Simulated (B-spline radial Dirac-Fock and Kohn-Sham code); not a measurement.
**Compton profile of Hs¹⁰³⁺**

System: Hs¹⁰³⁺, configuration 1s2 2s2 2p1 (predicted ground configuration).

The computed values come from an atomic code on a B-spline grid: the impulse approximation on relativistic Hartree-Fock (Dirac-Fock) wave functions, averaged over the configuration. pz is in atomic units of momentum; subshell profiles are per electron, for a selection of subshells; open shells are spread over both j values by their weights.

```
 pz   J total   J 2s1/2   J 2p1/2   J 2p3/2
  0   0.06185    0.0198   0.00924    0.0120
1.4   0.06172    0.0197   0.00924    0.0120
1.6   0.06167    0.0197   0.00924    0.0120
1.8   0.06163    0.0197   0.00924    0.0120
  2   0.06158    0.0197   0.00924    0.0120
2.5   0.06142    0.0196   0.00924    0.0120
  3   0.06124    0.0195   0.00924    0.0120
  4   0.06076    0.0193   0.00924    0.0120
  5   0.06016    0.0190   0.00924    0.0120
  7   0.05861    0.0182   0.00923    0.0120
 10   0.05548    0.0168   0.00920    0.0119
 15   0.04875    0.0137   0.00905    0.0115
 20   0.04119    0.0103   0.00873    0.0107
 30   0.02741   0.00489   0.00751   0.00822
 40   0.01814   0.00195   0.00583   0.00542
 60  0.009887  0.000519   0.00292   0.00187
100  0.004633  0.000420  0.000653  0.000209
```

J(0) = 0.06185. The 2s1/2 subshell gives the largest part, 64 %.

Mean momentum ⟨p⟩ by subshell (a.u.): 1s1/2 160, 2s1/2 58.3, 2p1/2 73.9, 2p3/2 52.3.
